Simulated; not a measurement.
H2OSi, SMILES `O=[SiH2]` (charge 0, multiplicity 1).

Cartesian coordinates (Å):
SMILES: O=[SiH2]
```xyz
4

O      1.4533    -0.5473     0.0601
Si     0.0324    -0.0122     0.0013
H     -1.1746    -0.8687    -0.0481
H     -0.3111     1.4281    -0.0134
```
Charge 0, multiplicity 1.

Task: Give the natural occupations of the active orbitals, the CASSCF energy and the corrected energy for frozen-core SC-NEVPT2@CASSCF(2e,2o)/cc-pVTZ // B3LYP-D3(BJ)/def2-TZVP run with an electronic-structure code.

Result: 
```yaml
natural_occupations: 1.94, 0.06
CASSCF energy: -365.0064 Ha
corrected_energy: -365.3420 Ha
```
